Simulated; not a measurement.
The neon ion Ne3+, configuration [He] 2s2 2p3. Method: scalar-relativistic Kohn-Sham, PBEsol, spin-unpolarised, spherical densities, finite nucleus; Fermi nuclear charge, rms radius 3.0055 fm; computed with a radial shooting solver on a logarithmic mesh with Libxc functionals.

Local quantities along the radius. ELF = 1/(1 + alpha^2) is the electron localisation function; alpha = (tau - tau_W)/tau_unif compares the Pauli kinetic energy density with that of the uniform gas; 4 pi r^2 rho is in e/bohr; s = |grad rho|/(2 (3 pi^2)^(1/3) rho^(4/3)) is the reduced gradient. tau is taken from the large components.

| r (bohr) | ELF | alpha | 4 pi r^2 rho | s |
|---|---|---|---|---|
| 0.01014 | 1.000 | 0.004495 | 0.6715 | 0.4128 |
| 0.01239 | 1.000 | 0.004769 | 0.9567 | 0.4171 |
| 0.01513 | 1.000 | 0.005133 | 1.350 | 0.4231 |
| 0.01848 | 1.000 | 0.005622 | 1.881 | 0.4311 |
| 0.02257 | 1.000 | 0.006290 | 2.583 | 0.4416 |
| 0.02757 | 1.000 | 0.007223 | 3.485 | 0.4552 |
| 0.03367 | 1.000 | 0.008566 | 4.598 | 0.4727 |
| 0.04113 | 1.000 | 0.01056 | 5.909 | 0.4951 |
| 0.05023 | 1.000 | 0.01368 | 7.350 | 0.5240 |
| 0.06135 | 1.000 | 0.01879 | 8.791 | 0.5614 |
| 0.07494 | 0.999 | 0.02776 | 10.03 | 0.6104 |
| 0.09153 | 0.998 | 0.04476 | 10.80 | 0.6749 |
| 0.1118 | 0.994 | 0.08006 | 10.87 | 0.7599 |
| 0.1365 | 0.975 | 0.1610 | 10.10 | 0.8697 |
| 0.1668 | 0.883 | 0.3639 | 8.622 | 1.0000 |
| 0.2037 | 0.563 | 0.8806 | 6.820 | 1.110 |
| 0.2488 | 0.212 | 1.925 | 5.292 | 1.072 |
| 0.3039 | 0.120 | 2.703 | 4.566 | 0.7586 |
| 0.3741 | 0.214 | 1.917 | 4.824 | 0.4078 |
| 0.457 | 0.511 | 0.9786 | 5.656 | 0.3349 |
| 0.5582 | 0.760 | 0.5622 | 6.319 | 0.4287 |
| 0.6817 | 0.849 | 0.4217 | 6.168 | 0.5904 |
| 0.8327 | 0.862 | 0.3995 | 5.048 | 0.8129 |
| 1.017 | 0.825 | 0.4610 | 3.365 | 1.144 |
| 1.242 | 0.705 | 0.6461 | 1.773 | 1.690 |
| 1.517 | 0.446 | 1.115 | 0.7122 | 2.674 |
| 1.853 | 0.146 | 2.420 | 0.2093 | 4.634 |
| 2.263 | 0.021 | 6.808 | 0.04237 | 9.068 |
| 2.765 | 0.001 | 25.89 | 0.005457 | 20.56 |

On this mesh the ELF has minima near r = 0.30 bohr, which separate the shells, and maxima near 0.83 (0.86).

Self-consistent cycle (total energy in hartree, residual of the potential): 1: -123.268592, 3e+00; 2: -123.581446, 2e+00; 3: -123.788987, 8e-02; 4: -123.789608, 6e-02; 5: -123.789813, 3e-03; 6: -123.789815, 1e-04; 7: -123.789815, 2e-05; 8: -123.789815, 1e-07; 9: -123.789815, 7e-08; 10: -123.789815, 4e-08; 11: -123.789815, 2e-08; 12: -123.789815, 7e-10.

Cost: the run behind this took 0.05 s (wall time) on one thread (processor not recorded).
